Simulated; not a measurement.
Bk III, configuration [Rn] 5f8 7p1 (not the ground configuration).

All-electron calculation, Dirac Kohn-Sham, PBE, spin-unpolarised, spherical densities, point nucleus; open shells are shared between the two j in proportion to 2j + 1. Program: a radial shooting solver on a logarithmic mesh with Libxc functionals.

Energy parts (eV):
part                       energy
total                  -876970.62
kinetic                1112251.49
electron-nucleus      -2297259.45
Hartree                 322417.83
exchange-correlation    -14380.49

Orbitals (lengths in bohr, moments of r in powers of bohr; <r^-3> diverges for s and p1/2):
orbital      occ.  eigenvalue (eV)      <r>      <r^2>  <r^-3>
1s1/2           2        -132031.8  0.01257  0.0002239       -
2s1/2           2        -25181.74  0.05193   0.003270       -
2p1/2           2        -24311.12  0.04175   0.002228       -
2p3/2           4        -19308.61  0.05271   0.003388   42900
3s1/2           2        -6478.378   0.1356    0.02122       -
3p1/2           2        -6084.896   0.1270    0.01897       -
3p3/2           4        -4916.034   0.1467    0.02503   10890
3d3/2           4        -4310.907   0.1261    0.01865    1949
3d5/2           6        -4081.605   0.1317    0.02024    1452
4s1/2           2        -1716.446   0.2933    0.09730       -
4p1/2           2        -1536.845   0.2909    0.09648       -
4p3/2           4        -1224.004   0.3288     0.1228    2961
4d3/2           4        -943.7654   0.3234     0.1205   502.9
4d5/2           6        -887.4321   0.3344     0.1286   363.8
4f5/2           6        -518.3563   0.3190     0.1186   92.80
4f7/2           8        -503.0292   0.3243     0.1224   86.22
5s1/2           2        -405.9765   0.6012     0.4043       -
5p1/2           2        -333.6169   0.6217     0.4342       -
5p3/2           4        -254.8895   0.7017     0.5528   741.4
5d3/2           4        -149.8297   0.7728     0.6782   106.9
5d5/2           6        -138.0971   0.8004     0.7275   75.96
6s1/2           2         -74.9086    1.316      1.934       -
6p1/2           2         -53.3561    1.460      2.392       -
6p3/2           4         -40.4054    1.699      3.240   115.5
5f5/2     3.42857         -25.3260    1.152      1.609   10.03
5f7/2     4.57143         -23.7549    1.185      1.709   9.043
7p1/2    0.333333         -13.2915    3.791      16.00       -
7p3/2    0.666667         -11.5726    4.274      20.28   16.30

The highest occupied level is 7p3/2 at -11.573 eV. The density falls to 0.001 e/bohr^3 at r = 4.63 bohr. Summed over all electrons, <r^2> = 68.99 bohr^2, which gives a Langevin (diamagnetic) susceptibility term of -54.6 x 10^-6 cm^3/mol.

Run time: the calculation behind this took 0.3 s of wall time on one thread (processor not recorded).
